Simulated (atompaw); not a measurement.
Building the PAW (atompaw) potential for helium (PBE, scalar-relativistic).

atompaw 4.2.0.5 input, output lines left out:

```
He 2
GGA-PBE scalarrelativistic loggrid 1500 logderivrange -5 5 251
1 0 0 0 0 0
1 0 1
0 0 0
v
1
0.75 0.65 0.50 0.65
y
0.7
n
y
0.05
y
1.55
n
custom rrkj gramschmidtortho gaussian
bessel
0.75
0.75
0.75
0.75
```

Task: Does the generator finish with these settings?

Result: Yes, a potential is produced.

Task: Estimate the cutoffs (Ry, on a coarse ladder) from which the occupation-weighted sum of valence levels, in a spherical-Bessel basis at the reference potential, stays within 10 and 1 mRy of its value at 400 Ry.

Result: 60 Ry and 90 Ry.

Task: What does a ghost test show?

Result: No extra level below or beside the all-electron valence levels (s, p, d, f tested).

Task: Is the overlap operator S = 1 + Σ q|β⟩⟨β| positive definite (Bessel basis up to 400 Ry)?

Result: Yes: its lowest eigenvalue is 0.98 (s channel).

Run time: the atompaw run behind this needed 0.66 s of wall time on one thread (processor not recorded).
